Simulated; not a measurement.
Reactions of CH4AlFOS, SMILES `C[O][Al]([F])[SH]`.

Gas-phase electronic energies from the program, PBE0-D4/def2-TZVP geometries. CBS: MP2 limit from def2 TZ/QZ plus the TZ coupled-cluster correction, frozen cores. Small cases extrapolate CCSD(T) itself. Functionals use def2-TZVPP. For Br, Se outer-core shells are correlated without core-valence functions, which leaves a few kJ/mol of doubt a bond. Scalar relativity is left out up to krypton. Each species was taken in one conformer, which may not be the lowest. Close contacts that the SMILES don't draw, and that count in the energies: O···B 1.68 Å in `BCO`.

```json
{"reaction": "`C[O][Al]([F])[SH]` → `[OH][Al]([SH])[CH2]F`", "CCSD/CBS(def2) (kJ/mol)": "207", "PBE0-D4 (kJ/mol)": "193", "B2PLYP (kJ/mol)": "206"}
{"reaction": "`C[O][Al]([F])[SH]` → `[F][AlH][SH]` + `C=O`", "CCSD/CBS(def2) (kJ/mol)": "241", "PBE0-D4 (kJ/mol)": "242", "B2PLYP (kJ/mol)": "229"}
{"reaction": "`C[O][Al]([F])[SH]` + `C=C[Si](O)(O)O` → `C[O][Al]([OH])[F]` + `C=C[Si](O)(O)S`", "CCSD/CBS(def2) (kJ/mol)": "31", "PBE0-D4 (kJ/mol)": "30", "B2PLYP (kJ/mol)": "30"}
{"reaction": "`C[O][Al]([F])[SH]` + H–F → `[F][Al]([F])[SH]` + CH₃OH", "CCSD/CBS(def2) (kJ/mol)": "-47", "PBE0-D4 (kJ/mol)": "-45", "B2PLYP (kJ/mol)": "-48"}
{"reaction": "`C[O][Al]([F])[SH]` + HBr → `C[O][Al]([SH])[Br]` + H–F", "CCSD/CBS(def2) (kJ/mol)": "17", "PBE0-D4 (kJ/mol)": "11", "B2PLYP (kJ/mol)": "25"}
{"reaction": "`C[O][Al]([F])[SH]` + `[NH2][Zn][OH]` → `[OH][Al]([F])[SH]` + `C[O][Zn][NH2]`", "CCSD/CBS(def2) (kJ/mol)": "9", "PBE0-D4 (kJ/mol)": "7", "B2PLYP (kJ/mol)": "8"}
{"reaction": "`C[O][Al]([F])[SH]` + HCl → `[F][Al]([SH])[Cl]` + CH₃OH", "CCSD/CBS(def2) (kJ/mol)": "-27", "PBE0-D4 (kJ/mol)": "-31", "B2PLYP (kJ/mol)": "-23"}
{"reaction": "`C[O][Al]([F])[SH]` + H₂ → `C[O][AlH][F]` + H₂S", "CCSD/CBS(def2) (kJ/mol)": "85", "PBE0-D4 (kJ/mol)": "88", "B2PLYP (kJ/mol)": "83"}
{"reaction": "`C[O][Al]([F])[SH]` + `BCO` → `BC[O][Al]([F])[SH]` + CH₃OH", "CCSD/CBS(def2) (kJ/mol)": "-3", "PBE0-D4 (kJ/mol)": "3", "B2PLYP (kJ/mol)": "2"}
{"reaction": "`C[O][Al]([F])[SH]` + `[Cl][Al]([Cl])[SeH]` → `C[Se][Al]([Cl])[Cl]` + `[OH][Al]([F])[SH]`", "CCSD/CBS(def2) (kJ/mol)": "-49", "PBE0-D4 (kJ/mol)": "-48", "B2PLYP (kJ/mol)": "-45"}
```

(1) Give the CCSD(T)/CBS values in the same order. (An estimate is asked.)

Largest T1 diagnostic: 0.017, for `[NH2][Zn][OH]`.

Extrapolated directly: `C[O][Al]([F])[SH]` → `[F][AlH][SH]` + `C=O`.

Results:

(1) Computed: 205, 239, 30, -46, 15, 8, -27, 89, 2, -52 kJ/mol.

Wall-clock times of runs on species here (2 to 12 atoms): PBE0-D4/def2-TZVPP single point (24 runs), 0.05 to 4.7 s each on 2 to 4 threads, plus one NVIDIA H100 GPU for one of the runs; CCSD(T)/def2-TZVPP single point (22 runs), 0.1 s to 6.3 min each on 2 to 4 threads, plus one NVIDIA H100 GPU for 3 of the runs; PBE0-D4/def2-TZVP relaxation (24 runs), 0.15 to 68 s each on 2 to 4 threads, plus one NVIDIA H100 GPU for 2 of the runs; PBE0-D4/def2-TZVP vibrational analysis (21 runs), 0.15 s to 4 min each on 2 to 4 threads. They ran on various AMD EPYC, Arm Neoverse and Intel Xeon processors (where recorded). Some hosts and some GPUs were shared with other jobs. The program was a development build.
